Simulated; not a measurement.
These are the eigenvalues of the occupied orbitals of an atom or ion with whole-number occupations (hartree). Calculated with a radial shooting solver on a logarithmic mesh with Libxc functionals: scalar-relativistic Kohn-Sham, LB94 model potential, spin-polarised, spherical densities, finite nucleus; Fermi nuclear charge, rms radius of each element as measured or else 0.836 A^(1/3) + 0.57 fm.

1s up: -4230.251
1s down: -4229.919
2s down: -1000.552
2s up: -1000.541
2p down: -885.7424
2p up: -885.7116
3s up: -413.5466

Which element is it, and in what charge state? The configuration may be excited. Open shells, if any, are filled with parallel spins first.

Answer. Z = 89, actinium, charge +78: Ac78+ in [Ne] 3s1. The list shows which subshells hold electrons but not how many an open one holds; the 1s level, -4230.3 hartree, gives Z - s = 92.0 by -(Z - s)^2/2, which with screening and relativity narrows Z to a few neighbours, and the depths of the outer levels then fix element, charge and occupations together.

Run time: the run behind this took 0.09 s of wall time on one thread (processor not recorded).
